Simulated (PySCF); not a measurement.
Compound: C₅H₇FNP.
Bonds: C1–C2, C2–N3, N3–C4 (aromatic), C4–P5 (aromatic), P5–C6 (aromatic), C6–F7, C6–C8 (aromatic), N3–C8 (aromatic). Hydrogens: H9, H10, H11 on C1; H12, H13 on C2; H14 on C4; H15 on C8.

The same species was optimised twice, with GFN2-xTB and with PBE0-D3(BJ)/def2-SVP (PySCF), and the same property calculations (PySCF, gas phase) were run on both structures.

```json
{"coordinate": "C6–F7 (Å)", "GFN2-xTB": "1.347", "PBE0-D3(BJ)/def2-SVP": "1.330", "change": "-0.017"}
{"coordinate": "P5–C6 (Å)", "GFN2-xTB": "1.763", "PBE0-D3(BJ)/def2-SVP": "1.778", "change": "+0.015"}
{"coordinate": "N3–C8 (Å)", "GFN2-xTB": "1.354", "PBE0-D3(BJ)/def2-SVP": "1.369", "change": "+0.015"}
{"coordinate": "C4–P5 (Å)", "GFN2-xTB": "1.718", "PBE0-D3(BJ)/def2-SVP": "1.729", "change": "+0.011"}
{"coordinate": "C2–N3 (Å)", "GFN2-xTB": "1.443", "PBE0-D3(BJ)/def2-SVP": "1.453", "change": "+0.010"}
{"coordinate": "C1–C2 (Å)", "GFN2-xTB": "1.528", "PBE0-D3(BJ)/def2-SVP": "1.519", "change": "-0.009"}
{"coordinate": "C6–C8 (Å)", "GFN2-xTB": "1.365", "PBE0-D3(BJ)/def2-SVP": "1.371", "change": "+0.006"}
{"coordinate": "N3–C4 (Å)", "GFN2-xTB": "1.350", "PBE0-D3(BJ)/def2-SVP": "1.355", "change": "+0.005"}
{"coordinate": "C1–C2–N3 (°)", "GFN2-xTB": "111.3", "PBE0-D3(BJ)/def2-SVP": "112.9", "change": "+1.6"}
{"coordinate": "C2–N3–C8 (°)", "GFN2-xTB": "123.3", "PBE0-D3(BJ)/def2-SVP": "122.7", "change": "-0.6"}
{"coordinate": "N3–C8–C6 (°)", "GFN2-xTB": "111.8", "PBE0-D3(BJ)/def2-SVP": "111.3", "change": "-0.5"}
{"coordinate": "C4–N3–C8 (°)", "GFN2-xTB": "113.0", "PBE0-D3(BJ)/def2-SVP": "113.5", "change": "+0.5"}
{"coordinate": "N3–C4–P5 (°)", "GFN2-xTB": "115.0", "PBE0-D3(BJ)/def2-SVP": "114.8", "change": "-0.2"}
{"coordinate": "P5–C6–C8 (°)", "GFN2-xTB": "113.5", "PBE0-D3(BJ)/def2-SVP": "113.7", "change": "+0.2"}
{"coordinate": "P5–C6–F7 (°)", "GFN2-xTB": "124.4", "PBE0-D3(BJ)/def2-SVP": "124.2", "change": "-0.2"}
{"coordinate": "C2–N3–C4 (°)", "GFN2-xTB": "123.5", "PBE0-D3(BJ)/def2-SVP": "123.6", "change": "+0.1"}
{"coordinate": "C1–C2–N3–C4 (°)", "GFN2-xTB": "-88", "PBE0-D3(BJ)/def2-SVP": "-92", "change": "-4"}
```

Rotational constants: A = 3340, B = 1170, C = 937.1 MHz (GFN2-xTB) against A = 3297, B = 1162, C = 926.4 MHz (PBE0-D3(BJ)/def2-SVP). Point groups within 0.08 Å: C1 and C1.

On the GFN2-xTB structure: lowest triplet, Tamm–Dancoff (eV) 3.75 [wB97X-D/def2-SVPD]; isotropic polarisability (au) 89.0 [wB97X-D/def2-SVPD]; HOMO (eV) -8.32 [wB97X-D/def2-SVPD]; LUMO (eV) 1.32 [wB97X-D/def2-SVPD]; dipole (D) 5.01 [wB97X-D/def2-SVPD]; HOMO (eV) -6.57 [PBE0/pcSseg-1]; LUMO (eV) -0.34 [PBE0/pcSseg-1]; dipole (D) 4.96 [PBE0/pcSseg-1]; GIAO shielding of C1 (ppm) 165.6 [PBE0/pcSseg-1]; GIAO shielding of C2 (ppm) 135.1 [PBE0/pcSseg-1]; GIAO shielding of N3 (ppm) 67.5 [PBE0/pcSseg-1]; GIAO shielding of C4 (ppm) 35.7 [PBE0/pcSseg-1]; GIAO shielding of P5 (ppm) 238.8 [PBE0/pcSseg-1]; GIAO shielding of C6 (ppm) -4.9 [PBE0/pcSseg-1]; GIAO shielding of F7 (ppm) 327.3 [PBE0/pcSseg-1]; GIAO shielding of C8 (ppm) 66.7 [PBE0/pcSseg-1].

Task: What do these properties become on the PBE0-D3(BJ)/def2-SVP structure?

Result: 
```csv
property,level,on GFN2-xTB,on PBE0-D3(BJ)/def2-SVP,change
"lowest triplet, Tamm–Dancoff (eV)",wB97X-D/def2-SVPD,3.75,3.67,-0.08
isotropic polarisability (au),wB97X-D/def2-SVPD,89.0,90.2,+1.2
HOMO (eV),wB97X-D/def2-SVPD,-8.32,-8.27,+0.05
LUMO (eV),wB97X-D/def2-SVPD,1.32,1.29,-0.03
dipole (D),wB97X-D/def2-SVPD,5.01,4.93,-0.08
"energy, GFN2-xTB geometry as zero (kcal/mol)",wB97X-D/def2-SVPD,0.0,-0.7,-0.7
HOMO (eV),PBE0/pcSseg-1,-6.57,-6.52,+0.05
LUMO (eV),PBE0/pcSseg-1,-0.34,-0.36,-0.02
dipole (D),PBE0/pcSseg-1,4.96,4.90,-0.06
"energy, GFN2-xTB geometry as zero (kcal/mol)",PBE0/pcSseg-1,0.0,-0.5,-0.5
GIAO shielding of C1 (ppm),PBE0/pcSseg-1,165.6,164.8,-0.8
GIAO shielding of C2 (ppm),PBE0/pcSseg-1,135.1,133.1,-2.0
GIAO shielding of N3 (ppm),PBE0/pcSseg-1,67.5,63.6,-3.9
GIAO shielding of C4 (ppm),PBE0/pcSseg-1,35.7,31.5,-4.2
GIAO shielding of P5 (ppm),PBE0/pcSseg-1,238.8,234.8,-4.0
GIAO shielding of C6 (ppm),PBE0/pcSseg-1,-4.9,-6.0,-1.1
GIAO shielding of F7 (ppm),PBE0/pcSseg-1,327.3,324.4,-2.9
GIAO shielding of C8 (ppm),PBE0/pcSseg-1,66.7,64.9,-1.8
```

The heavy atoms differ by 0.034 Å rms after alignment. Among bonds between heavy atoms C6–F7 changes most (-0.017 Å). Changes are differences of the printed values. Neither structure is proved a minimum here.

Shape of the structure used: `[CH3:1][CH2:2][n:3]1[cH:4][p:5][c:6]([F:7])[cH:8]1`: C1–C2–N3–C4 -92°.

Note: wB97X-D ran without an empirical dispersion term, which enters the total energy and its gradient alone.

Wall-clock times with 15 atoms in the input: PBE0/pcSseg-1 NMR shielding (2 runs), 46 to 59 s each; PBE0-D3(BJ)/def2-SVP geometry optimisation, 2.4 min; TDDFT wB97X-D/def2-SVPD (2 runs), 44 s to 5.3 min each. They ran on one thread of Arm Neoverse N1 or Intel Xeon 6975P-C (where recorded). This isn't a like-for-like benchmark. Some hosts were shared with other jobs.
